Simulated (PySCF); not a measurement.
ethylene glycol (C$_{2}$H$_{6}$O$_{2}$), singlet, at a GFN2-xTB geometry, atoms displaced at random by about 0.03 Å a coordinate. Base run: B3LYP/6-31G, gradient in PySCF.

Here is a job for PySCF.
```python
from pyscf import gto, scf, dft

mol = gto.Mole()
mol.atom = '''
    O     1.37160726   -0.50168042    0.04723111
    C     0.63420682    0.66908772   -0.24667361
    C    -0.84127003    0.27344560   -0.44854531
    O    -1.30875533   -0.39453834    0.63731897
    H     2.27341264   -0.26371310    0.18733533
    H     0.66575389    1.31144541    0.63798875
    H     1.02672143    1.18812020   -1.04722391
    H    -1.43277024    1.13223332   -0.70012696
    H    -0.82278327   -0.42077097   -1.28991525
    H    -0.72798345   -1.09153840    0.90045836
'''
mol.basis = '6-31g'
mol.verbose = 4
mol.build()

mf = dft.RKS(mol)
mf.xc = 'b3lyp'
mf.kernel()
g = mf.nuc_grad_method()
grad = g.kernel()
```

The coordinate followed is z of atom 2.

Variants of this job, named by their change:

```tsv
change	dE/dx (Eh/bohr)	net force (Eh/bohr)
base	-0.042255	0.000039
grid_response = on	-0.042273	0.000000
conv_tol = 1e-11	-0.042255	0.000039
grids.level = 0; grid_response = off	-0.042623	0.005147
grids.level = 5; grid_response = off	-0.042256	0.000002
grids.level = 5; grid_response = on	-0.042256	0.000000
finite difference step (bohr) = 1e-3; conv_tol = 1e-11	-0.042273	-
density fitting = on; auxbasis_response = off	-0.042412	0.003070
grids.level = 1; grid_response = off	-0.042292	0.000357
finite difference step (bohr) = 1e-4; conv_tol = 1e-11	-0.042273	-
grids.level = 0; grid_response = on	-0.041682	0.000000
conv_tol = 1e-6	-0.042264	0.000039
```

The net force is zero for an exact gradient.
